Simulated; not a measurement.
Candidate structures and what became of them. C2H11NSi2. Multiplicity 1 throughout.

The numbers are results of PBE0/def2-TZVP, restricted as run, not measurements.

|  | start | first stationary point | final structure | point group | ΔE (kcal/mol) |
|---|---|---|---|---|---|
| A | CNC[SiH2][SiH3] | minimum | same bonds | C1 | 59.0 |
| B | CN[SiH2][SiH2]C | minimum | same bonds | C1 | 33.3 |
| C | C[SiH2]N[SiH2]C | minimum | same bonds | C1 | 0.0 |
| D | CC[SiH2][SiH2]N | minimum | same bonds | C1 | 26.9 |
| E | CC(N)([SiH3])[SiH3] | minimum | same bonds | Cs | 58.7 |
| F | C[Si](C)(N)[SiH3] | minimum | same bonds | C1 | 12.2 |
| G | C[C@H](N)[SiH2][SiH3] | minimum | same bonds | C1 | 53.1 |

ΔE is the electronic energy of the final structure above the lowest one found. Bonds are judged by distance (1.2 times the sum of covalent radii, 1.32 for bridging hydrogen, 1.5 where pieces are held stiffly; atoms across a flat four-ring of two O, N, S or halogen bridges, and doubly bridged s-block atoms, are not joined). These are local relaxations, not a global search. Each isomer stands in the conformation that its start led to.
